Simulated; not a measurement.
**Molecular dynamics of CH6BClS**

input.yaml

```yaml
crystal:
  periodic: [false, false, false]
  atoms:
    - { symbol: B, position_ang: [0.024157, 0.434781, 0.044245] }
    - { symbol: Cl, position_ang: [-0.072297, -0.582984, 2.011484] }
    - { symbol: C, position_ang: [1.38755, 0.052481, -0.64509] }
    - { symbol: H, position_ang: [1.424731, -1.024377, -0.90789] }
    - { symbol: H, position_ang: [1.471382, 0.621334, -1.598093] }
    - { symbol: H, position_ang: [2.283939, 0.289872, -0.035914] }
    - { symbol: H, position_ang: [-1.059266, 0.131255, -0.412195] }
    - { symbol: S, position_ang: [-0.144199, 2.213556, 0.832407] }
    - { symbol: H, position_ang: [1.179877, 2.429819, 1.088216] }
    - { symbol: H, position_ang: [-0.211574, 0.910962, 1.975229] }
basis:
  gaussian: { orbitals: def2-SVP }
hamiltonian:
  xc: pbe
md:
  timestep: 0.5
  n_steps: 200
  ensemble: nve
  temperature: 100.0
  initial_velocities: maxwell_boltzmann
  seed: 11493
```

Run as:

```bash
$ dft run input.yaml --threads 2 --pin off --max-ram 3072MiB --backend cpu --events-out ev --progress --plain --runs-dir out
```

It starts at the highest image of a converged band, a first-order saddle point between two minima.

Output, in part (one step line in 3, the closing report, with atoms numbered from 0):

```
md step     0: t =     0.00 fs  T =   100.0 K  F+E_penalty+E_count = -25148.36816408 eV  E_kin = 0.103408 eV  conserved = -25148.26475608 eV  (28 SCF iters)
md step     3: t =     1.50 fs  T =    90.3 K  F+E_penalty+E_count = -25148.35808318 eV  E_kin = 0.093413 eV  conserved = -25148.26466982 eV  (30 SCF iters)
md step     6: t =     3.00 fs  T =    70.9 K  F+E_penalty+E_count = -25148.33791907 eV  E_kin = 0.073349 eV  conserved = -25148.26456985 eV  (29 SCF iters)
md step     9: t =     4.50 fs  T =    54.1 K  F+E_penalty+E_count = -25148.32051080 eV  E_kin = 0.055940 eV  conserved = -25148.26457046 eV  (30 SCF iters)
md step    12: t =     6.00 fs  T =    41.6 K  F+E_penalty+E_count = -25148.30761321 eV  E_kin = 0.043064 eV  conserved = -25148.26454945 eV  (31 SCF iters)
md step    15: t =     7.50 fs  T =    36.7 K  F+E_penalty+E_count = -25148.30244931 eV  E_kin = 0.037954 eV  conserved = -25148.26449509 eV  (23 SCF iters)
md step    18: t =     9.00 fs  T =    45.1 K  F+E_penalty+E_count = -25148.31118029 eV  E_kin = 0.046647 eV  conserved = -25148.26453349 eV  (22 SCF iters)
md step    21: t =    10.50 fs  T =    61.7 K  F+E_penalty+E_count = -25148.32846339 eV  E_kin = 0.063814 eV  conserved = -25148.26464923 eV  (30 SCF iters)
md step    24: t =    12.00 fs  T =    72.6 K  F+E_penalty+E_count = -25148.33972053 eV  E_kin = 0.075039 eV  conserved = -25148.26468194 eV  (30 SCF iters)
md step    27: t =    13.50 fs  T =    73.2 K  F+E_penalty+E_count = -25148.34036525 eV  E_kin = 0.075745 eV  conserved = -25148.26461998 eV  (31 SCF iters)
md step    30: t =    15.00 fs  T =    70.5 K  F+E_penalty+E_count = -25148.33745161 eV  E_kin = 0.072854 eV  conserved = -25148.26459785 eV  (30 SCF iters)
md step    33: t =    16.50 fs  T =    67.8 K  F+E_penalty+E_count = -25148.33470448 eV  E_kin = 0.070119 eV  conserved = -25148.26458594 eV  (31 SCF iters)
md step    36: t =    18.00 fs  T =    67.9 K  F+E_penalty+E_count = -25148.33478341 eV  E_kin = 0.070262 eV  conserved = -25148.26452151 eV  (29 SCF iters)
md step    39: t =    19.50 fs  T =    78.6 K  F+E_penalty+E_count = -25148.34580220 eV  E_kin = 0.081307 eV  conserved = -25148.26449524 eV  (30 SCF iters)
md step    42: t =    21.00 fs  T =   102.8 K  F+E_penalty+E_count = -25148.37087799 eV  E_kin = 0.106312 eV  conserved = -25148.26456556 eV  (29 SCF iters)
md step    45: t =    22.50 fs  T =   132.1 K  F+E_penalty+E_count = -25148.40127333 eV  E_kin = 0.136635 eV  conserved = -25148.26463796 eV  (30 SCF iters)
md step    48: t =    24.00 fs  T =   157.9 K  F+E_penalty+E_count = -25148.42792469 eV  E_kin = 0.163281 eV  conserved = -25148.26464376 eV  (29 SCF iters)
md step    51: t =    25.50 fs  T =   179.0 K  F+E_penalty+E_count = -25148.44975560 eV  E_kin = 0.185085 eV  conserved = -25148.26467107 eV  (28 SCF iters)
md step    54: t =    27.00 fs  T =   193.9 K  F+E_penalty+E_count = -25148.46518125 eV  E_kin = 0.200498 eV  conserved = -25148.26468361 eV  (28 SCF iters)
md step    57: t =    28.50 fs  T =   205.6 K  F+E_penalty+E_count = -25148.47717616 eV  E_kin = 0.212655 eV  conserved = -25148.26452086 eV  (28 SCF iters)
md step    60: t =    30.00 fs  T =   235.5 K  F+E_penalty+E_count = -25148.50796750 eV  E_kin = 0.243569 eV  conserved = -25148.26439801 eV  (28 SCF iters)
md step    63: t =    31.50 fs  T =   296.4 K  F+E_penalty+E_count = -25148.57115983 eV  E_kin = 0.306525 eV  conserved = -25148.26463502 eV  (28 SCF iters)
md step    66: t =    33.00 fs  T =   360.6 K  F+E_penalty+E_count = -25148.63779978 eV  E_kin = 0.372884 eV  conserved = -25148.26491597 eV  (28 SCF iters)
md step    69: t =    34.50 fs  T =   395.9 K  F+E_penalty+E_count = -25148.67427879 eV  E_kin = 0.409425 eV  conserved = -25148.26485388 eV  (28 SCF iters)
md step    72: t =    36.00 fs  T =   410.0 K  F+E_penalty+E_count = -25148.68858584 eV  E_kin = 0.423934 eV  conserved = -25148.26465170 eV  (28 SCF iters)
md step    75: t =    37.50 fs  T =   427.9 K  F+E_penalty+E_count = -25148.70709295 eV  E_kin = 0.442444 eV  conserved = -25148.26464942 eV  (28 SCF iters)
md step    78: t =    39.00 fs  T =   451.4 K  F+E_penalty+E_count = -25148.73158282 eV  E_kin = 0.466752 eV  conserved = -25148.26483076 eV  (28 SCF iters)
md step    81: t =    40.50 fs  T =   459.2 K  F+E_penalty+E_count = -25148.73973643 eV  E_kin = 0.474815 eV  conserved = -25148.26492145 eV  (28 SCF iters)
md step    84: t =    42.00 fs  T =   441.6 K  F+E_penalty+E_count = -25148.72133226 eV  E_kin = 0.456647 eV  conserved = -25148.26468496 eV  (28 SCF iters)
md step    87: t =    43.50 fs  T =   423.9 K  F+E_penalty+E_count = -25148.70285824 eV  E_kin = 0.438308 eV  conserved = -25148.26454998 eV  (28 SCF iters)
md step    90: t =    45.00 fs  T =   417.9 K  F+E_penalty+E_count = -25148.69704789 eV  E_kin = 0.432169 eV  conserved = -25148.26487921 eV  (28 SCF iters)
md step    93: t =    46.50 fs  T =   390.4 K  F+E_penalty+E_count = -25148.66865063 eV  E_kin = 0.403673 eV  conserved = -25148.26497734 eV  (28 SCF iters)
md step    96: t =    48.00 fs  T =   331.2 K  F+E_penalty+E_count = -25148.60719573 eV  E_kin = 0.342461 eV  conserved = -25148.26473513 eV  (28 SCF iters)
md step    99: t =    49.50 fs  T =   270.2 K  F+E_penalty+E_count = -25148.54395137 eV  E_kin = 0.279399 eV  conserved = -25148.26455195 eV  (28 SCF iters)
md step   102: t =    51.00 fs  T =   232.3 K  F+E_penalty+E_count = -25148.50475959 eV  E_kin = 0.240205 eV  conserved = -25148.26455436 eV  (28 SCF iters)
md step   105: t =    52.50 fs  T =   216.9 K  F+E_penalty+E_count = -25148.48902886 eV  E_kin = 0.224315 eV  conserved = -25148.26471345 eV  (28 SCF iters)
md step   108: t =    54.00 fs  T =   205.1 K  F+E_penalty+E_count = -25148.47684088 eV  E_kin = 0.212101 eV  conserved = -25148.26474011 eV  (28 SCF iters)
md step   111: t =    55.50 fs  T =   196.5 K  F+E_penalty+E_count = -25148.46766061 eV  E_kin = 0.203220 eV  conserved = -25148.26444047 eV  (28 SCF iters)
md step   114: t =    57.00 fs  T =   223.2 K  F+E_penalty+E_count = -25148.49532548 eV  E_kin = 0.230847 eV  conserved = -25148.26447872 eV  (28 SCF iters)
md step   117: t =    58.50 fs  T =   279.2 K  F+E_penalty+E_count = -25148.55357013 eV  E_kin = 0.288672 eV  conserved = -25148.26489804 eV  (28 SCF iters)
md step   120: t =    60.00 fs  T =   316.1 K  F+E_penalty+E_count = -25148.59182190 eV  E_kin = 0.326867 eV  conserved = -25148.26495538 eV  (28 SCF iters)
md step   123: t =    61.50 fs  T =   324.0 K  F+E_penalty+E_count = -25148.59971683 eV  E_kin = 0.335021 eV  conserved = -25148.26469556 eV  (28 SCF iters)
md step   126: t =    63.00 fs  T =   333.4 K  F+E_penalty+E_count = -25148.60927870 eV  E_kin = 0.344745 eV  conserved = -25148.26453345 eV  (28 SCF iters)
md step   129: t =    64.50 fs  T =   364.2 K  F+E_penalty+E_count = -25148.64126939 eV  E_kin = 0.376577 eV  conserved = -25148.26469210 eV  (28 SCF iters)
md step   132: t =    66.00 fs  T =   397.1 K  F+E_penalty+E_count = -25148.67560515 eV  E_kin = 0.410664 eV  conserved = -25148.26494105 eV  (28 SCF iters)
md step   135: t =    67.50 fs  T =   405.4 K  F+E_penalty+E_count = -25148.68398984 eV  E_kin = 0.419234 eV  conserved = -25148.26475562 eV  (28 SCF iters)
md step   138: t =    69.00 fs  T =   410.9 K  F+E_penalty+E_count = -25148.68941559 eV  E_kin = 0.424947 eV  conserved = -25148.26446813 eV  (28 SCF iters)
md step   141: t =    70.50 fs  T =   442.0 K  F+E_penalty+E_count = -25148.72191998 eV  E_kin = 0.457092 eV  conserved = -25148.26482756 eV  (28 SCF iters)
md step   144: t =    72.00 fs  T =   459.8 K  F+E_penalty+E_count = -25148.74052805 eV  E_kin = 0.475431 eV  conserved = -25148.26509732 eV  (28 SCF iters)
md step   147: t =    73.50 fs  T =   432.7 K  F+E_penalty+E_count = -25148.71222222 eV  E_kin = 0.447405 eV  conserved = -25148.26481718 eV  (28 SCF iters)
md step   150: t =    75.00 fs  T =   392.7 K  F+E_penalty+E_count = -25148.67059661 eV  E_kin = 0.406083 eV  conserved = -25148.26451386 eV  (28 SCF iters)
md step   153: t =    76.50 fs  T =   378.4 K  F+E_penalty+E_count = -25148.65580330 eV  E_kin = 0.391246 eV  conserved = -25148.26455763 eV  (28 SCF iters)
md step   156: t =    78.00 fs  T =   385.6 K  F+E_penalty+E_count = -25148.66358398 eV  E_kin = 0.398770 eV  conserved = -25148.26481386 eV  (28 SCF iters)
md step   159: t =    79.50 fs  T =   384.4 K  F+E_penalty+E_count = -25148.66238643 eV  E_kin = 0.397548 eV  conserved = -25148.26483874 eV  (28 SCF iters)
md step   162: t =    81.00 fs  T =   372.6 K  F+E_penalty+E_count = -25148.64979465 eV  E_kin = 0.385258 eV  conserved = -25148.26453668 eV  (28 SCF iters)
md step   165: t =    82.50 fs  T =   380.9 K  F+E_penalty+E_count = -25148.65852861 eV  E_kin = 0.393916 eV  conserved = -25148.26461283 eV  (28 SCF iters)
md step   168: t =    84.00 fs  T =   399.9 K  F+E_penalty+E_count = -25148.67851812 eV  E_kin = 0.413519 eV  conserved = -25148.26499885 eV  (28 SCF iters)
md step   171: t =    85.50 fs  T =   388.5 K  F+E_penalty+E_count = -25148.66668801 eV  E_kin = 0.401773 eV  conserved = -25148.26491532 eV  (28 SCF iters)
md step   174: t =    87.00 fs  T =   355.7 K  F+E_penalty+E_count = -25148.63242172 eV  E_kin = 0.367813 eV  conserved = -25148.26460893 eV  (28 SCF iters)
md step   177: t =    88.50 fs  T =   338.6 K  F+E_penalty+E_count = -25148.61469456 eV  E_kin = 0.350157 eV  conserved = -25148.26453709 eV  (28 SCF iters)
md step   180: t =    90.00 fs  T =   347.4 K  F+E_penalty+E_count = -25148.62390761 eV  E_kin = 0.359207 eV  conserved = -25148.26470040 eV  (28 SCF iters)
md step   183: t =    91.50 fs  T =   360.5 K  F+E_penalty+E_count = -25148.63771882 eV  E_kin = 0.372812 eV  conserved = -25148.26490715 eV  (28 SCF iters)
md step   186: t =    93.00 fs  T =   352.7 K  F+E_penalty+E_count = -25148.62953355 eV  E_kin = 0.364678 eV  conserved = -25148.26485515 eV  (28 SCF iters)
md step   189: t =    94.50 fs  T =   330.7 K  F+E_penalty+E_count = -25148.60660913 eV  E_kin = 0.341999 eV  conserved = -25148.26460966 eV  (28 SCF iters)
md step   192: t =    96.00 fs  T =   320.0 K  F+E_penalty+E_count = -25148.59564743 eV  E_kin = 0.330883 eV  conserved = -25148.26476439 eV  (28 SCF iters)
md step   195: t =    97.50 fs  T =   305.8 K  F+E_penalty+E_count = -25148.58114566 eV  E_kin = 0.316229 eV  conserved = -25148.26491694 eV  (28 SCF iters)
md step   198: t =    99.00 fs  T =   271.4 K  F+E_penalty+E_count = -25148.54542639 eV  E_kin = 0.280697 eV  conserved = -25148.26472900 eV  (27 SCF iters)
md step   200: t =   100.00 fs  T =   246.9 K  F+E_penalty+E_count = -25148.51992837 eV  E_kin = 0.255343 eV  conserved = -25148.26458564 eV  (27 SCF iters)
Total energy: -25148.51995954 eV, -924.1910622340 hartree
Atom 0 at    -0.042539    -0.005033     0.379655 Å, force    -0.184022    -0.001677    -1.138635 eV/Å
Atom 1 at     0.007061    -0.821185     1.934922 Å, force    -0.154990    -0.125875     0.783931 eV/Å
Atom 2 at     1.265555     0.051452    -0.477588 Å, force    -0.016028    -0.487880    -0.234428 eV/Å
Atom 3 at     1.390098    -0.886911    -1.076786 Å, force    -0.144615     0.033733     0.209287 eV/Å
Atom 4 at     1.111145     0.854335    -1.222223 Å, force     0.585657     0.138993    -0.003280 eV/Å
Atom 5 at     2.176066     0.120756     0.160463 Å, force    -0.019675     0.339008    -0.351806 eV/Å
Atom 6 at    -1.131823     0.186704    -0.144816 Å, force     0.043398    -0.300258     0.181125 eV/Å
Atom 7 at    -0.098667     2.588591     0.722429 Å, force    -0.918405    -0.102466     0.208466 eV/Å
Atom 8 at     0.746154     2.200579     1.707328 Å, force    -0.155982     0.001667     0.377580 eV/Å
Atom 9 at    -1.272713     2.061321     1.282981 Å, force     0.964663     0.504755    -0.032240 eV/Å
Dipole moment:     0.023218     0.328932     0.090164 e Å
```

All steps were run. The conserved energy stayed within 0.038 meV per atom of its start (net change 0.017 meV per atom), so the integration is sound. The kinetic energy rose, since the run started high on the potential surface and went downhill. It ends in pieces (CH4BCl + H2S), so much of that is their flight and rotation, not heat. A run of 0.1 ps of so small a system gives no equilibrium averages. The orbitals stay closed-shell, which can raise the energy where a bond breaks towards radicals; this wasn't checked here.

Between its relaxed ends the band would form Cl2–H10 and break B1–Cl2, S8–H10. These pairs go: Cl2–H10 1.50 → 3.22 Å, B1–Cl2 2.22 → 1.76 Å, S8–H10 1.73 → 1.40 Å. In the last frame they stand as before the step (other bonds may differ from the relaxed reactants and products). Also parted: B1–S8 1.95 → 2.62 Å. It ends as CH4BCl + H2S. Pairs count as bonded within 1.25 times the sum of covalent radii (0.12 Å more for H–H).

Last frame:

```xyz
10
Properties=species:S:1:pos:R:3
B -0.043 -0.005 0.380
Cl 0.007 -0.821 1.935
C 1.266 0.051 -0.478
H 1.390 -0.887 -1.077
H 1.111 0.854 -1.222
H 2.176 0.121 0.161
H -1.132 0.187 -0.145
S -0.099 2.589 0.722
H 0.746 2.201 1.707
H -1.273 2.061 1.283
```

The run took 6.2 min on 2 threads of Intel(R) Xeon(R) Platinum 8259CL CPU @ 2.50GHz (Skylake/Cascade Lake), on a shared host, peak memory 0.16 GiB.
